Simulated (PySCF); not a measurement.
**33S chemical shifts**

PySCF 2.14.0 with density-fitted response routines calculation with PBE0/pcSseg-1 with gauge-including orbitals and geometry: GFN2-xTB; non-relativistic, one averaged value for each set of equivalent atoms, no solvent, single conformer.

Shieldings were converted by a linear fit to measured shifts: 33S: δ = 158.28 − 0.937σ (rms 33.3 ppm, 20 shifts vs sulfate, solution or neat liquid). A few per cent of atoms miss by over 2 rms, more outside the fitted compound classes.

Match the shifts 545, -64, -201, -370, -485, -624 ppm to `C#CC#C[C@H]1C[SiH2]CS1`, `C#C[C@H]1[SiH2]CS[SiH2]1`, `C#C[SiH2]/C=C/S[SiH3]`, `[SiH3][SiH2]c1cccs1`, `[SiH3]C1=C([SiH3])C(=S)C1`, `[SiH3]S[SiH]1C=CC=C1`.

Results:

545: [SiH3]C1=C([SiH3])C(=S)C1 (thione sulfur); -64: [SiH3][SiH2]c1cccs1 (aromatic ring sulfur); -201: C#CC#C[C@H]1C[SiH2]CS1 (sulfide sulfur); -370: C#C[SiH2]/C=C/S[SiH3] (sulfur bonded to C, Si); -485: C#C[C@H]1[SiH2]CS[SiH2]1 (sulfur bonded to C, Si, in a 5-membered ring); -624: [SiH3]S[SiH]1C=CC=C1 (sulfur bonded to 2 Si).

Cost: 6 timed runs behind this (PBE0/pcSseg-1 NMR shielding; inputs of 15 to 17 atoms) needed 24 s to 1.8 min of wall time each (median 52 s), on one thread of various AMD EPYC, Arm Neoverse and Intel Xeon processors. The hosts were shared with other jobs.
